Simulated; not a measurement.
Results of a calculation; reference values are marked as such.
All-electron atom: the caesium ion Cs4+ in [Kr] 4d10 5s2 5p3.

Level of theory: scalar-relativistic Kohn-Sham, r2SCAN, spin-polarised, spherical densities, finite nucleus; open shells are filled with parallel spins first (spin-orbit coupling, left out, can overturn this in heavy ions); meta-GGA in the generalised Kohn-Sham scheme; Fermi nuclear charge, rms radius 4.8041 fm (a radial shooting solver on a logarithmic mesh with Libxc functionals).

Energy parts (hartree):
| part | energy |
|---|---|
| total | -7783.8109 |
| kinetic | 8201.2562 |
| electron-nucleus | -18754.3537 |
| Hartree | 2960.6029 |
| exchange-correlation | -191.3164 |

Orbitals (lengths in bohr, moments of r in powers of bohr):
1s up: occ. 1; eigenvalue (hartree) -1319.431; <r^2> 0.0009255
1s down: occ. 1; eigenvalue (hartree) -1319.421; <r^2> 0.0009254
2s up: occ. 1; eigenvalue (hartree) -208.9890; <r^2> 0.01483
2s down: occ. 1; eigenvalue (hartree) -208.9874; <r^2> 0.01483
2p up: occ. 3; eigenvalue (hartree) -187.5273; <r^2> 0.01178
2p down: occ. 3; eigenvalue (hartree) -187.5208; <r^2> 0.01178
3s up: occ. 1; eigenvalue (hartree) -44.97845; <r^2> 0.1018
3s down: occ. 1; eigenvalue (hartree) -44.97352; <r^2> 0.1018
3p up: occ. 3; eigenvalue (hartree) -38.02883; <r^2> 0.1020
3p down: occ. 3; eigenvalue (hartree) -38.02195; <r^2> 0.1020
3d up: occ. 5; eigenvalue (hartree) -27.84080; <r^2> 0.08836
3d down: occ. 5; eigenvalue (hartree) -27.83347; <r^2> 0.08834
4s up: occ. 1; eigenvalue (hartree) -9.87591; <r^2> 0.5442
4s down: occ. 1; eigenvalue (hartree) -9.85993; <r^2> 0.5448
4p up: occ. 3; eigenvalue (hartree) -7.63851; <r^2> 0.6206
4p down: occ. 3; eigenvalue (hartree) -7.62389; <r^2> 0.6198
4d up: occ. 5; eigenvalue (hartree) -4.36989; <r^2> 0.8091
4d down: occ. 5; eigenvalue (hartree) -4.34914; <r^2> 0.7976
5s up: occ. 1; eigenvalue (hartree) -2.50897; <r^2> 3.038
5s down: occ. 1; eigenvalue (hartree) -2.35192; <r^2> 2.998
5p up: occ. 3; eigenvalue (hartree) -1.93891; <r^2> 3.815
5p down: occ. 0; eigenvalue (hartree) -1.77243; <r^2> 3.761

The highest occupied level is 5p up at -52.760 eV. The electron density at the nucleus is 3.064e+05 e/bohr^3 (large components only). The density falls to 0.001 e/bohr^3 at r = 3.40 bohr.

Cost: the calculation behind this needed 0.17 s of wall time on one thread (processor not recorded).
